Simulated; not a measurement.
The gradient vanishes at this geometry of Ge2Te2 (point group D2h).

```xyz
4

Ge     1.7041     0.0000     0.0000
Te     0.0000     1.9859     0.0000
Ge    -1.7041     0.0000     0.0000
Te     0.0000    -1.9859     0.0000
```
Charge 0, spin multiplicity 1.

### Question
Minimum or saddle, according to PBE0-D3(BJ)/def2-TZVP with def2 ECPs, restricted as run?

### Answer
First-order saddle, 81i cm⁻¹. Vibrational wavenumbers (cm⁻¹): 81i, 63, 155, 219, 226, 232. The lowest imaginary mode moves mainly Ge1, Ge3, Te2, Te4. Stepping along it and relaxing lowers the energy by 24.57 kJ/mol: the network is kept, and the end is three-dimensional, 4 bonds (2 Ge with 2 neighbours, 2 Te with 2 neighbours), connectivity [Ge]1[Te][Ge][Te]1 (that point against this one: another conformation, Ge–Te–Ge–Te torsions 32° against 0°), and the point group is then C2v (minimum). The finite-difference Hessian keeps the D3 coordination weights fixed. Spin–orbit coupling is left out, which matters for heavy atoms. The multiplicity was held at 1; other spin states were not compared, and one may lie lower.
